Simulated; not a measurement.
Coulomb parameter of the 6d shell of neutral roentgenium in the model configuration [Rn] 5f14 6d9.5 7s1.5, as a second difference U = [E(n + 0.25) + E(n - 0.25) - 2 E(n)] / (0.25)^2 with all orbitals relaxed. "Bare": the charge of the atom changes with n. "Screened": the 7s shell takes up the change at fixed total charge, which measures U(6d,6d) + U(7s,7s) - 2 U(6d,7s). All-electron calculation, Dirac Kohn-Sham, BLYP, spin-unpolarised, spherical densities, finite nucleus; open shells are shared between the two j in proportion to 2j + 1; Fermi nuclear charge, rms radius 6.05 fm (estimated from 0.836 A^(1/3) + 0.57 fm). Program: a radial shooting solver on a logarithmic mesh with Libxc functionals.

[
 {"case": "start", "configuration": "[Rn] 5f14 6d9.5 7s1.5", "E - E(n) (eV)": "0.000"},
 {"case": "bare +0.25", "configuration": "[Rn] 5f14 6d9.75 7s1.5", "E - E(n) (eV)": "-1.439"},
 {"case": "bare -0.25", "configuration": "[Rn] 5f14 6d9.25 7s1.5", "E - E(n) (eV)": "2.007"},
 {"case": "screened +0.25", "configuration": "[Rn] 5f14 6d9.75 7s1.25", "E - E(n) (eV)": "0.436"},
 {"case": "screened -0.25", "configuration": "[Rn] 5f14 6d9.25 7s1.75", "E - E(n) (eV)": "-0.408"}
]

U(bare) = 9.090 eV, U(screened by 7s) = 0.441 eV. The step up makes a negative ion, whose loosely bound charge lowers the bare value.

Cost: 5 timed runs behind this took 0.15 to 0.16 s of wall time each (median 0.16 s), on one thread (processor not recorded).
